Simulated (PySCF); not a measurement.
A geometry optimisation, step by step.

Compound: C3H7ClSi.
Numbering: `[CH2:1]=[CH:2][SiH2:3][CH2:4][Cl:5]` (hydrogens: H6, H7 on C1; H8 on C2; H9, H10 on Si3; H11, H12 on C4)

Method: PBE0-D3(BJ)/def2-SVP geometry optimisation, gas phase in PySCF; density fitting, grid level 1; the optimiser is geomeTRIC in internal coordinates, started from a GFN2-xTB structure with every atom displaced at random (about 0.01 Å). The frame can shift and turn from step to step; on so coarse a grid that alone can change the energy by a few meV, and forces under 0.02 eV/Å are noise.

Step 0: E = -23604.6847 eV, largest atomic force 2.539 eV/Å
```
atom  x, y, z in Å  |  force x, y, z in eV/Å
C1     -2.239   -0.278    0.373   -1.760  -0.128  -0.908
C2     -1.011    0.068    0.643    2.075   0.548  -0.017
Si3     0.260    0.586   -0.636    1.137  -0.736   1.485
C4      1.921   -0.382   -0.256   -2.384   0.044   0.871
Cl5     2.495    0.087    1.346    0.254   0.246   0.628
H6     -2.641   -0.237   -0.643   -0.011  -0.127  -0.138
H7     -2.956   -0.546    1.132   -0.379  -0.260   0.527
H8     -0.669    0.050    1.676    0.127  -0.002   0.348
H9     -0.129    0.238   -1.971   -0.511  -0.200  -1.150
H10     0.588    2.014   -0.507    0.055   0.447  -0.063
H11     2.674   -0.168   -0.952    1.454   0.376  -1.384
H12     1.747   -1.460   -0.214   -0.057  -0.208  -0.200
```

Step 1: E = -23604.8723 eV, largest atomic force 0.576 eV/Å
```
atom  x, y, z in Å  |  force x, y, z in eV/Å
C1      0.769    0.315    2.208    0.249   0.044   0.226
C2      2.024    0.676    2.512   -0.117  -0.032   0.115
Si3     3.386    1.036    1.293   -0.199  -0.061  -0.174
C4      4.897   -0.034    1.716    0.460   0.318  -0.140
Cl5     5.503    0.378    3.374   -0.176  -0.087  -0.372
H6      0.428    0.226    1.177   -0.072  -0.032  -0.197
H7      0.031    0.087    2.988    0.021   0.041  -0.060
H8      2.302    0.745    3.572   -0.036  -0.012   0.032
H9      2.905    0.711   -0.099    0.111  -0.013   0.154
H10     3.794    2.474    1.323    0.059  -0.032   0.044
H11     5.724    0.157    0.996   -0.258  -0.098   0.330
H12     4.671   -1.109    1.696   -0.041  -0.036   0.043
```

Step 2: E = -23604.8866 eV, largest atomic force 0.203 eV/Å
```
atom  x, y, z in Å  |  force x, y, z in eV/Å
C1      0.794    0.316    2.200   -0.039   0.001   0.112
C2      2.032    0.675    2.559    0.071  -0.009  -0.123
Si3     3.368    1.030    1.307    0.001   0.016   0.022
C4      4.890   -0.027    1.699    0.191   0.058  -0.037
Cl5     5.498    0.391    3.338   -0.043  -0.011  -0.052
H6      0.499    0.225    1.148   -0.006  -0.001   0.022
H7      0.018    0.099    2.942   -0.032  -0.015  -0.012
H8      2.292    0.746    3.624   -0.074   0.008  -0.039
H9      2.882    0.690   -0.069   -0.018  -0.010   0.041
H10     3.790    2.463    1.331    0.024   0.004   0.011
H11     5.708    0.157    0.983   -0.049  -0.035   0.062
H12     4.663   -1.102    1.693   -0.025  -0.006  -0.008
```

Step 3: E = -23604.8891 eV, largest atomic force 0.113 eV/Å
```
atom  x, y, z in Å  |  force x, y, z in eV/Å
C1      0.779    0.312    2.212   -0.010   0.007  -0.113
C2      2.026    0.672    2.537    0.056  -0.004   0.041
Si3     3.377    1.031    1.300   -0.031  -0.007  -0.005
C4      4.902   -0.022    1.695   -0.022  -0.040   0.031
Cl5     5.482    0.385    3.341    0.019   0.016   0.064
H6      0.461    0.210    1.166   -0.003   0.000   0.042
H7      0.015    0.107    2.970    0.002  -0.009   0.005
H8      2.282    0.749    3.601    0.009   0.024   0.015
H9      2.903    0.693   -0.077   -0.032  -0.005  -0.027
H10     3.804    2.462    1.336   -0.011   0.003   0.015
H11     5.729    0.162    0.995    0.031   0.010  -0.048
H12     4.673   -1.098    1.681   -0.009   0.004  -0.020
```

Step 4: E = -23604.8899 eV, largest atomic force under 0.02 eV/Å
```
atom  x, y, z in Å  |  force x, y, z in eV/Å
C1      0.784    0.312    2.207   -0.010  -0.005   0.010
C2      2.028    0.673    2.542    0.014  -0.005  -0.009
Si3     3.375    1.030    1.302    0.006   0.001  -0.008
C4      4.903   -0.023    1.695   -0.007  -0.001   0.007
Cl5     5.486    0.385    3.343   -0.002   0.001   0.003
H6      0.468    0.209    1.163    0.015   0.000  -0.002
H7      0.018    0.104    2.962   -0.004   0.001   0.002
H8      2.282    0.755    3.607   -0.008   0.007   0.002
H9      2.892    0.691   -0.074   -0.010  -0.003  -0.001
H10     3.798    2.462    1.337    0.001   0.000   0.006
H11     5.728    0.162    0.992    0.008   0.004  -0.006
H12     4.673   -1.098    1.680   -0.003   0.001  -0.005
```

Step 5: E = -23604.8901 eV, largest atomic force under 0.02 eV/Å
```
atom  x, y, z in Å  |  force x, y, z in eV/Å
C1      0.787    0.310    2.208    0.011  -0.003  -0.001
C2      2.029    0.673    2.546   -0.002  -0.004   0.011
Si3     3.374    1.030    1.303    0.013   0.003  -0.001
C4      4.903   -0.022    1.694   -0.001   0.005  -0.004
Cl5     5.486    0.384    3.342   -0.004  -0.003  -0.011
H6      0.482    0.203    1.161   -0.018  -0.006  -0.005
H7      0.015    0.103    2.958    0.005   0.002  -0.002
H8      2.281    0.761    3.611   -0.006   0.007  -0.001
H9      2.884    0.690   -0.071   -0.002  -0.001   0.006
H10     3.795    2.463    1.339    0.002  -0.001   0.001
H11     5.727    0.164    0.990    0.000   0.001   0.008
H12     4.672   -1.097    1.677    0.002   0.000  -0.001
```

**Question.** Summarise the path.

**Answer.** The energy falls by 19.82 kJ/mol from step 0 to step 5; nine tenths of that is first reached at step 1. It falls at every step. The largest force goes from 2.539 to under 0.02 eV/Å. Among the bonds Si3–H9 changes most (a near tie, within 0.001 Å, with another), from 1.434 to 1.498 Å; the atoms move by 0.093 Å rms after alignment.

**Question.** Follow the three bonds and two angles with the largest change from start to end.

**Answer.** 
```json
{"step": "0", "E above end (kJ/mol)": "19.82", "largest force (eV/Å)": "2.539", "Si3–H9 (Å)": "1.434", "Si3–C4 (Å)": "1.960", "C4–H11 (Å)": "1.047", "C2–Si3–H9 (°)": "112.6", "H9–Si3–H10 (°)": "112.2"}
{"step": "1", "E above end (kJ/mol)": "1.71", "largest force (eV/Å)": "0.576", "Si3–H9 (Å)": "1.508", "Si3–C4 (Å)": "1.899", "C4–H11 (Å)": "1.113", "C2–Si3–H9 (°)": "109.2", "H9–Si3–H10 (°)": "108.3"}
{"step": "2", "E above end (kJ/mol)": "0.34", "largest force (eV/Å)": "0.203", "Si3–H9 (Å)": "1.499", "Si3–C4 (Å)": "1.893", "C4–H11 (Å)": "1.102", "C2–Si3–H9 (°)": "109.9", "H9–Si3–H10 (°)": "108.9"}
{"step": "3", "E above end (kJ/mol)": "0.10", "largest force (eV/Å)": "0.113", "Si3–H9 (Å)": "1.496", "Si3–C4 (Å)": "1.895", "C4–H11 (Å)": "1.098", "C2–Si3–H9 (°)": "109.7", "H9–Si3–H10 (°)": "109.2"}
{"step": "4", "E above end (kJ/mol)": "0.01", "largest force (eV/Å)": "under 0.02", "Si3–H9 (Å)": "1.497", "Si3–C4 (Å)": "1.896", "C4–H11 (Å)": "1.099", "C2–Si3–H9 (°)": "109.5", "H9–Si3–H10 (°)": "109.3"}
{"step": "5", "E above end (kJ/mol)": "0.00", "largest force (eV/Å)": "under 0.02", "Si3–H9 (Å)": "1.498", "Si3–C4 (Å)": "1.897", "C4–H11 (Å)": "1.100", "C2–Si3–H9 (°)": "109.4", "H9–Si3–H10 (°)": "109.4"}
```

The cost below is that of the whole optimisation. Time: 26 s wall; peak memory 0.46 GiB. Hardware: an Arm Neoverse V2 with one thread, no GPU, on a shared host.
